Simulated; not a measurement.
Results of a calculation; reference values are marked as such.
Species: W XLII. Configuration: [Ar] 3d10 4s2 4p3 (the NIST ground configuration).

Level of theory: scalar-relativistic Kohn-Sham, BP86, spin-unpolarised, spherical densities, finite nucleus; Fermi nuclear charge, rms radius 5.3658 fm (a radial shooting solver on a logarithmic mesh with Libxc functionals).

Energy parts (hartree):
total: -15061.7161
kinetic: 16695.5603
electron-nucleus: -34664.3005
Hartree: 3157.1200
exchange-correlation: -250.0960

Orbitals (lengths in bohr, moments of r in powers of bohr; <r^-3> diverges for s and p1/2):
orbital  occ.  eigenvalue (hartree)       <r^4>  <r^-3>      <r>
1s          2             -2624.200   5.817e-07       -  0.01835
2s          2             -510.9852  0.00008695       -  0.07748
2p          6             -455.9265  0.00006813   19800  0.06933
3s          2             -168.8530    0.002997       -   0.1982
3p          6             -152.4740    0.003155    4579   0.1976
3d         10             -134.1722    0.002347   591.5   0.1781
4s          2             -79.66940     0.04386       -   0.3982
4p          3             -73.50895     0.04988    1501   0.4086

The highest occupied level is 4p at -2000.3 eV. The electron density at the nucleus is 1.52e+06 e/bohr^3 (large components only). The density falls to 0.001 e/bohr^3 at r = 1.00 bohr.

Time and hardware: the calculation behind this needed 0.08 s of wall time on one thread (processor not recorded).
